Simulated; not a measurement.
Series CrX3L3: PBE0-D4/def2-TZVP single points on relaxed structures, gas phase. HOMO and LUMO are taken over both spins. Binding counts from free atoms in the multiplicity of their measured ground term, without zero-point energy. Sets without diffuse functions give affinities that are too small. The spins of the ions were chosen, not always searched. Names give formal oxidation states. A dash marks a value that wasn't run or was left out as unsound. The structures are stationary points that may keep the symmetry of their start. Remarks come from the PBE and PBE0 runs and from stability tests at other levels; not every state was tested. A HOMO above zero means that the electron is unbound at that level and held by the basis, or that self-interaction error raises the level; the energy of removing that electron tells which. HOMO above LUMO (over both spins in singlets and doublets, within one spin in higher multiplets; at PBE or PBE0), or a gap under 0.15 eV within one spin, warns that the state may not be the lowest or that an electron is smeared out.

Problem. Estimate the order by LUMO (eV), lowest first.
A. fac-CrBr3(PH3)3 (CrP3H9Br3) (quartet; reduced ion quintet)
B. fac-CrBr3(py)3 (C15H15Br3CrN3) (quartet; reduced ion triplet)
C. fac-CrCl3(PH3)3 (CrP3H9Cl3) (quartet; reduced ion quintet)

Solution. A (-2.32), B (-2.22), C (-2.13).

In full:

| species | atoms | state | geometry | HOMO (eV) | LUMO (eV) | gap (eV) | vertical EA (eV) | binding per atom (eV) | point group (within 0.1 Å) | remarks |
| --- | --- | --- | --- | --- | --- | --- | --- | --- | --- | --- |
| fac-CrBr3(PH3)3 (CrP3H9Br3) | 16 | quartet; reduced ion quintet | PBE0-D4/def2-SVP | -6.90 | -2.32 | 4.57 | 1.30 | 2.67 | C3v | HOMO above zero (-1 quintet), gap within one spin near zero at PBE or PBE0 (-1 quintet), HOMO above LUMO (-1 quintet), lower spin may lie lower (-1 quintet) |
| fac-CrCl3(PH3)3 (CrP3H9Cl3) | 16 | quartet; reduced ion quintet | PBE-D4/def2-SVP | -7.11 | -2.13 | 4.98 | 1.04 | 2.74 | C3v | HOMO above zero (-1 quintet), gap within one spin near zero at PBE or PBE0 (-1 quintet), HOMO above LUMO (-1 quintet), lower spin may lie lower (-1 quintet) |
| fac-CrBr3(py)3 (C15H15Br3CrN3) | 37 | quartet; reduced ion triplet | PBE-D4/def2-SVP | -6.09 | -2.22 | 3.87 | – | 4.77 | – | HOMO above zero (-1 triplet), gap within one spin near zero at PBE or PBE0 (-1 triplet), HOMO above LUMO (-1 triplet), spin-contaminated (⟨S²⟩ up to 2.83) (-1 triplet) |

The gap (eV) runs from 3.87 (fac-CrBr3(py)3) to 4.98 (fac-CrCl3(PH3)3).

Wall time of the runs, where recorded: PBE0-D4/def2-SVP single point (37 atoms), 12 s on one NVIDIA H100 GPU, with 2 threads; PBE0-D4/def2-TZVP single point (6 runs, 16 to 37 atoms), 33 s to 2 min each on 2 to 4 threads, plus one NVIDIA H100 GPU for 2 of the runs; PBE-D4/def2-SVP relaxation (2 runs, 16 to 37 atoms), 35 to 65 s each on 2 to 4 threads, plus one NVIDIA H100 GPU for one of the runs; PBE0-D4/def2-SVP relaxation (16 atoms), 2 min on 4 threads. They ran on 2 to 4 threads of various AMD EPYC, Arm Neoverse and Intel Xeon processors, plus one NVIDIA H100 GPU for 4 of the runs. The times give a sense of scale, and aren't a controlled comparison. The hosts and some GPUs were shared with other jobs. The program was a development build.
